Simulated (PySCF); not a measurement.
H2B, charge +1, singlet, geometry from GFN2-xTB (a state made from the parent by changing its charge). Base run: HF/def2-SVP run with PySCF.

Here is a job for PySCF.
```python
from pyscf import gto, scf

mol = gto.Mole()
mol.atom = '''
    B     0.000000    0.000000    0.000000
    H    -0.000000   -0.000000   -1.175355
    H     0.000000    0.000000    1.175355
'''
mol.basis = 'def2-svp'
mol.charge = 1
mol.spin = 0
mol.verbose = 4
mol.build()

mf = scf.RHF(mol)
mf.kernel()
mo_i, mo_e, stable_i, stable_e = mf.stability(internal=True, external=True, return_status=True, nroots=6, tol=1e-6)
print('internally stable:', stable_i, ' externally stable:', stable_e)
if not stable_e:
    umf = mf.to_uhf() if not hasattr(mf, 'xc') else mf.to_uks()
    umf.scf_summary = {}
    umf.kernel(umf.make_rdm1(mo_e, umf.mo_occ))
```

The bond that is stretched is that between atoms 3 and 1. A test that says stable can miss a lower solution.

Each row names what was changed in the base input (with any setting that the change needs).

```
change       ΔE vs base (eV)  <S^2>  E after following the instability (Eh)  <S^2> there  HOMO-LUMO gap (eV)   stability test says
-----------  ---------------  -----  --------------------------------------  -----------  ------------------  --------------------
base                    0.00  0.000                                       -            -               17.93                stable
bond × 1.25             0.81  0.000                                       -            -               16.23                stable
bond × 1.5              2.25  0.000                                       -            -               14.66                stable
bond × 1.8              3.91  0.000                               -25.31823         0.54               12.65  external instability
bond × 2.2              5.59  0.000                               -25.29820         0.87                9.36  external instability
bond × 3.0              7.43  0.000                               -25.15016         0.65                5.64  external instability
```

Where a bond breaks into two radicals, a solution with restricted orbitals usually stops being the lowest and lies too high; an unrestricted one lies lower at the price of spin contamination, which <S^2> shows.
